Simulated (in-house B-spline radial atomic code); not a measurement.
Ionisation energies along the 33-electron series, configuration [Ar] 3d10 4s2 4p3, as differences of self-consistent energies. NIST's values go from ground level to ground level; the uncertainty of those that are theory runs from under 0.1 % in few-electron ions to several per cent in heavy many-electron ones. Computed with an all-electron radial atomic-structure program (B-spline basis): non-relativistic Hartree-Fock, average of the configuration, point nuclei.

For ions that NIST doesn't list, the configuration is carried over from the isoelectronic series.

This level leaves out relativity, spin-orbit splitting included, which matters for heavy ions.

```csv
ion,configuration after,ionisation energy (eV),IE/(q+1)² (eV),-ε less Coulomb ΔSCF (eV),tabulated value (eV),tabulated kind,computed minus tabulated (eV)
Bh74+,[Ar] 3d10 4s2 4p2,5651.1,1.0046,0.45098,5830,tabulated theory,-179
Hs75+,[Ar] 3d10 4s2 4p2,5791.5,1.0027,0.45145,5980,tabulated theory,-189
Mt76+,[Ar] 3d10 4s2 4p2,5933.6,1.0008,0.45192,6130,tabulated theory,-196
Ds77+,[Ar] 3d10 4s2 4p2,6077.5,0.99893,0.45239,6280,tabulated theory,-203
Rg78+,[Ar] 3d10 4s2 4p2,6223.0,0.99712,0.45284,-,-,-
Cn79+,[Ar] 3d10 4s2 4p2,6370.2,0.99535,0.45328,-,-,-
Fl81+,[Ar] 3d10 4s2 4p2,6669.8,0.99194,0.45415,-,-,-
Mc82+,[Ar] 3d10 4s2 4p2,6822.2,0.9903,0.45458,-,-,-
Lv83+,[Ar] 3d10 4s2 4p2,6976.2,0.9887,0.45499,-,-,-
Ts84+,[Ar] 3d10 4s2 4p2,7132.0,0.98713,0.4554,-,-,-
Og85+,[Ar] 3d10 4s2 4p2,7289.4,0.98559,0.45581,-,-,-
```

Run times: 22 timed runs behind this took 0.04 to 0.14 s of wall time each (median 0.07 s), on one thread (processor not recorded).
